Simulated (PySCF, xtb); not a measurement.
C3H4N2, SMILES c1c[nH]nc1.

Harmonic wavenumbers (cm⁻¹) from GFN2-xTB run with xtb at its own minimum, in rising order: 558, 611, 661, 789, 823, 858, 872, 888, 1044, 1059, 1119, 1179, 1207, 1363, 1390, 1420, 1530, 3168, 3176, 3190, 3459.

**Question.** What does PBE-D3(BJ)/def2-SVP (PySCF 2.14.0) give at its own minimum? (The exact figures need the calculation; the answer reports its results.)

**Answer.** 563, 623, 685, 724, 811, 866, 891, 911, 1017, 1024, 1122, 1173, 1247, 1353, 1409, 1449, 1526, 3173, 3191, 3209, 3564. Paired by order, the mean absolute difference is 23 cm⁻¹ and the zero-point energies are 43.4 and 43.6 kcal/mol.
